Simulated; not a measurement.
All-electron atom: Ac2+ in [Rn] 7s1. All-electron calculation, non-relativistic Kohn-Sham, exchange-only B88, spin-polarised, spherical densities, point nucleus; open shells are filled with parallel spins first (spin-orbit coupling, left out, can overturn this in heavy ions); relativity is left out, which matters for an element this heavy. Program: a radial shooting solver on a logarithmic mesh with Libxc functionals.

Local quantities along the radius. ELF = 1/(1 + alpha^2) is the electron localisation function; alpha = (tau - tau_W)/tau_unif compares the Pauli kinetic energy density with that of the uniform gas (summed over spins); s = |grad rho|/(2 (3 pi^2)^(1/3) rho^(4/3)) is the reduced gradient; -r V(r) is the screened charge that the Kohn-Sham potential of spin up presents (atomic units).

r (bohr)     ELF    alpha       s  -r V(r)
0.0009139  0.999  0.02484  0.3806    88.53
0.001072   0.999  0.02580  0.3841    88.44
0.001249   0.999  0.02691  0.3881    88.34
0.001465   0.999  0.02835  0.3930    88.22
0.001719   0.999  0.03013  0.3989    88.08
0.002018   0.999  0.03237  0.4058    87.91
0.002368   0.999  0.03521  0.4141    87.72
0.002779   0.998  0.03887  0.4239    87.49
0.003261   0.998  0.04367  0.4357    87.22
0.003827   0.998  0.05006  0.4497    86.90
0.004491   0.997  0.05876  0.4665    86.54
0.005228   0.995  0.07019  0.4854    86.13
0.006135   0.992  0.08729  0.5090    85.64
0.007199   0.987   0.1125  0.5369    85.08
0.008448   0.978   0.1510  0.5692    84.42
0.009914   0.957   0.2116  0.6052    83.67
0.01163    0.913   0.3090  0.6421    82.81
0.01365    0.822   0.4661  0.6728    81.83
0.01602    0.666   0.7083  0.6828    80.71
0.0188     0.485    1.031  0.6498    79.44
0.02189    0.366    1.317  0.5630    78.08
0.02569    0.335    1.410  0.4308    76.49
0.03014    0.401    1.222  0.3159    74.72
0.03537    0.535   0.9322  0.2672    72.75
0.04151    0.658   0.7208  0.2836    70.58
0.04871    0.709   0.6402  0.3376    68.16
0.05717    0.672   0.6982  0.3997    65.51
0.06709    0.549   0.9070  0.4333    62.62
0.07873    0.414    1.189  0.3933    59.51
0.09165    0.388    1.256  0.2942    56.37
0.1076     0.493    1.014  0.2253    52.91
0.1262     0.635   0.7587  0.2531    49.28
0.1481     0.678   0.6895  0.3445    45.50
0.1738     0.563   0.8817  0.4334    41.61
0.204      0.360    1.332  0.4045    37.64
0.2394     0.340    1.393  0.2302    33.69
0.2809     0.538   0.9260  0.1627    29.86
0.3296     0.704   0.6483  0.2525    26.14
0.3837     0.714   0.6323  0.3983    22.84
0.4503     0.555   0.8962  0.5575    19.68
0.5285     0.308    1.499  0.5723    16.84
0.6202     0.313    1.482  0.3588    14.33
0.7278     0.582   0.8470  0.2968    12.17
0.854      0.715   0.6313  0.4286    10.21
1.002      0.612   0.7963  0.6100    8.483
1.176      0.371    1.303  0.7099    7.037
1.38       0.288    1.571  0.6015    5.875
1.607      0.468    1.067  0.5051    5.035
1.886      0.716   0.6296  0.6105    4.324
2.213      0.748   0.5798  0.8687    3.737
2.597      0.536   0.9296   1.217    3.291
3.047      0.243    1.764   1.509    2.989
3.576      0.222    1.874   1.506    2.821
4.196      0.543   0.9169   1.542    2.724
4.924      0.891   0.3502   2.111    2.603
5.779      0.980   0.1433   3.407    2.478
6.728      0.995  0.06979   5.853    2.378
7.895      0.999  0.03748   11.43    2.294
9.265      0.999  0.02287   25.35    2.222
10.87      1.000  0.01569   65.53    2.164

On this mesh the ELF has minima near r = 0.026, 0.092, 0.24, 0.53, 1.4, 3.6 bohr, which separate the shells, and maxima near 0.049 (0.71), 0.15 (0.68), 0.38 (0.71), 0.85 (0.72), 2.2 (0.75).

The calculation behind this took 0.29 s of wall time on one thread of Arm Neoverse V2. The host was shared with other jobs.
